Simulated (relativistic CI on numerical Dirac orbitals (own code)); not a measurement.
## Calculated levels, Pa⁴¹⁺

Computed by Dirac-Coulomb-Breit CI, orbitals from a KLI potential per configuration, QED by a radiative potential, unscaled Slater integrals (own radial code, finite nucleus).

Configuration list (outside the closed core [Ar] 3d10): 4s2.4p6.4d10.4f4, 4s2.4p6.4d10.4f3.5s, 4s2.4p5.4d10.4f5, 4s2.4p6.4d10.4f2.5s2, 4s.4p6.4d10.4f5, 4s2.4p6.4d10.4f2.5s.5p, 4s2.4p6.4d10.4f3.5d, 4s2.4p6.4d10.4f2.5p2, 4s2.4p6.4d9.4f3.5s2, 4s2.4p6.4d10.4f3.6s. Levels of other configurations are missing.

The lowest level is 4s2.4p6.4d10.4f4 5I_4, with 51 % of that term; Hund's rules for 4s2.4p6.4d10.4f4 give 5I with J = 4, in agreement.

```tsv
No.	Configuration	Term	J	E (cm⁻¹)	%	Landé g	jj configuration (%)
1	4s2.4p6.4d10.4f4	5I	4	0	51	0.730	4f5/2^4 (88)
2	4s2.4p6.4d10.4f4	3F	2	48739	34	0.871	4f5/2^4 (96)
3	4s2.4p6.4d10.4f4	5I	5	77804	76	0.929	4f5/2^3 4f7/2 (92)
4	4s2.4p6.4d10.4f4	5I	4	109246	29	0.969	4f5/2^3 4f7/2 (85)
5	4s2.4p6.4d10.4f4	5I	6	112973	47	0.987	4f5/2^3 4f7/2 (80)
6	4s2.4p6.4d10.4f4	5F	1	116654	65	0.219	4f5/2^3 4f7/2 (97)
7	4s2.4p6.4d10.4f4	3K	7	124420	37	1.004	4f5/2^3 4f7/2 (89)
8	4s2.4p6.4d10.4f4	3G	3	129418	41	0.989	4f5/2^3 4f7/2 (97)
9	4s2.4p6.4d10.4f4	3M	8	131651	27	1.018	4f5/2^3 4f7/2 (93)
10	4s2.4p6.4d10.4f4	5G	2	132757	44	0.740	4f5/2^3 4f7/2 (96)
11	4s2.4p6.4d10.4f4	5G	3	138312	43	1.040	4f5/2^3 4f7/2 (97)
12	4s2.4p6.4d10.4f4	3P	0	141220	54		4f5/2^4 (92)
13	4s2.4p6.4d10.4f4	3P	2	144647	30	1.390	4f5/2^3 4f7/2 (89)
14	4s2.4p6.4d10.4f4	3G	5	162016	27	1.084	4f5/2^3 4f7/2 (86)
15	4s2.4p6.4d10.4f4	5I	6	185685	45	0.974	4f5/2^2 4f7/2^2 (85)
16	4s2.4p6.4d10.4f4	5F	4	185994	33	1.172	4f5/2^3 4f7/2 (70)
17	4s2.4p6.4d10.4f4	5I	7	202104	53	1.042	4f5/2^2 4f7/2^2 (81)
18	4s2.4p6.4d10.4f4	5D	1	210042	69	1.492	4f5/2^3 4f7/2 (94)
19	4s2.4p6.4d10.4f4	3M	8	213193	40	1.068	4f5/2^2 4f7/2^2 (85)
20	4s2.4p6.4d10.4f4	5G	4	215177	27	1.120	4f5/2^3 4f7/2 (69)
21	4s2.4p6.4d10.4f4	3H	4	222459	31	1.002	4f5/2^2 4f7/2^2 (89)
22	4s2.4p6.4d10.4f4	5F	2	226569	38	1.155	4f5/2^2 4f7/2^2 (84)
23	4s2.4p6.4d10.4f4	5G	5	226876	34	1.132	4f5/2^2 4f7/2^2 (63)
24	4s2.4p6.4d10.4f4	3H	6	228437	35	1.106	4f5/2^3 4f7/2 (76)
25	4s2.4p6.4d10.4f4	3G	3	229824	41	0.955	4f5/2^2 4f7/2^2 (93)
26	4s2.4p6.4d10.4f4	5F	5	231271	34	1.118	4f5/2^2 4f7/2^2 (66)
27	4s2.4p6.4d10.4f4	3F	2	232240	27	1.161	4f5/2^2 4f7/2^2 (80)
28	4s2.4p6.4d10.4f4	5D	3	237635	31	1.210	4f5/2^2 4f7/2^2 (56)
29	4s2.4p6.4d10.4f4	3P	1	238753	63	1.021	4f5/2^2 4f7/2^2 (96)
30	4s2.4p6.4d10.4f4	3M	9	245099	70	1.035	4f5/2^2 4f7/2^2 (99)
31	4s2.4p6.4d10.4f4	3L	8	246423	64	1.008	4f5/2^2 4f7/2^2 (96)
32	4s2.4p6.4d10.4f4	3F	4	252345	48	1.180	4f5/2^2 4f7/2^2 (90)
33	4s2.4p6.4d10.4f4	5D	2	252861	37	1.222	4f5/2^2 4f7/2^2 (61)
34	4s2.4p6.4d10.4f4	3P	0	254225	92		4f5/2^2 4f7/2^2 (97)
35	4s2.4p6.4d10.4f4	3H	5	255060	48	1.060	4f5/2^2 4f7/2^2 (81)
36	4s2.4p6.4d10.4f4	3I	6	259578	58	1.043	4f5/2^2 4f7/2^2 (94)
37	4s2.4p6.4d10.4f4	3F	2	261006	39	0.805	4f5/2^2 4f7/2^2 (89)
38	4s2.4p6.4d10.4f4	3I	7	269317	47	1.054	4f5/2^2 4f7/2^2 (92)
39	4s2.4p6.4d10.4f4	3F	3	276350	37	1.119	4f5/2^2 4f7/2^2 (69)
40	4s2.4p6.4d10.4f4	3H	6	277519	42	1.057	4f5/2^2 4f7/2^2 (73)
41	4s2.4p6.4d10.4f4	3M	10	282907	58	1.052	4f5/2^2 4f7/2^2 (91)
42	4s2.4p6.4d10.4f4	3H	4	286113	33	0.995	4f5/2^2 4f7/2^2 (59)
43	4s2.4p6.4d10.4f4	3H	4	293473	40	1.086	4f5/2^2 4f7/2^2 (92)
44	4s2.4p6.4d10.4f4	3K	6	295395	40	1.082	4f5/2^2 4f7/2^2 (80)
45	4s2.4p6.4d10.4f4	3K	7	300260	57	1.036	4f5/2 4f7/2^3 (88)
46	4s2.4p6.4d10.4f4	3H	5	304351	57	1.068	4f5/2^2 4f7/2^2 (91)
47	4s2.4p6.4d10.4f4	3I	5	307544	45	1.021	4f5/2^2 4f7/2^2 (47)
48	4s2.4p6.4d10.4f4	3G	4	307852	53	1.051	4f5/2^2 4f7/2^2 (76)
49	4s2.4p6.4d10.4f4	3F	3	308056	37	1.003	4f5/2^2 4f7/2^2 (79)
50	4s2.4p6.4d10.4f4	5I	8	310746	40	1.078	4f5/2 4f7/2^3 (77)
51	4s2.4p6.4d10.4f4	3F	2	318322	39	1.027	4f5/2^2 4f7/2^2 (77)
52	4s2.4p6.4d10.4f4	5D	3	320628	31	1.113	4f5/2^2 4f7/2^2 (69)
53	4s2.4p6.4d10.4f4	1L	8	326244	53	1.053	4f5/2^2 4f7/2^2 (93)
54	4s2.4p6.4d10.4f4	5D	0	328627	51		4f5/2^2 4f7/2^2 (87)
55	4s2.4p6.4d10.4f4	3K	7	333289	63	1.053	4f5/2^2 4f7/2^2 (96)
56	4s2.4p6.4d10.4f4	3F	3	344377	49	1.128	4f5/2 4f7/2^3 (54)
57	4s2.4p6.4d10.4f4	3G	4	345423	51	1.028	4f5/2 4f7/2^3 (63)
58	4s2.4p6.4d10.4f4	3H	6	345557	44	1.082	4f5/2^2 4f7/2^2 (51)
59	4s2.4p6.4d10.4f4	3L	9	345596	70	1.075	4f5/2 4f7/2^3 (99)
60	4s2.4p6.4d10.4f4	3D	1	346456	53	0.772	4f5/2 4f7/2^3 (94)
61	4s2.4p6.4d10.4f4	3H	5	347141	47	1.075	4f5/2^2 4f7/2^2 (62)
62	4s2.4p6.4d10.4f4	3P	2	347378	38	1.238	4f5/2 4f7/2^3 (86)
63	4s2.4p6.4d10.4f4	3G	4	353704	26	1.040	4f5/2^2 4f7/2^2 (59)
64	4s2.4p6.4d10.4f4	3I	5	355805	31	1.068	4f5/2 4f7/2^3 (80)
65	4s2.4p6.4d10.4f4	3F	3	359522	44	1.144	4f5/2 4f7/2^3 (55)
66	4s2.4p6.4d10.4f4	3H	6	359702	38	1.066	4f5/2 4f7/2^3 (51)
67	4s2.4p6.4d10.4f4	3P	2	367381	29	1.103	4f5/2^2 4f7/2^2 (63)
68	4s2.4p6.4d10.4f4	3P	1	372571	55	1.216	4f5/2^2 4f7/2^2 (76)
69	4s2.4p6.4d10.4f4	1K	7	374188	46	1.054	4f5/2 4f7/2^3 (95)
70	4s2.4p6.4d10.4f4	3F	4	381493	28	1.119	4f5/2 4f7/2^3 (59)
```

Energies count from the lowest computed level. Filled j subshells are mostly left out of the jj labels.

The mean weight of the leading LS term, summed over parents, in these 70 levels is 45 %, and that of the leading jj configuration (from the same eigenvectors) 81 %, so jj coupling describes them better and the LS labels are nominal.

At this charge energies of transitions that change n are usually good to better than 1 %, and those within a shell (Δn = 0) to a few per cent.

LS names give the leading component of a level, which can be under half, so a name can repeat, a term be missing and a line seem to break the LS rules.

Cost: the run behind this needed 3 s on one thread (processor not recorded).
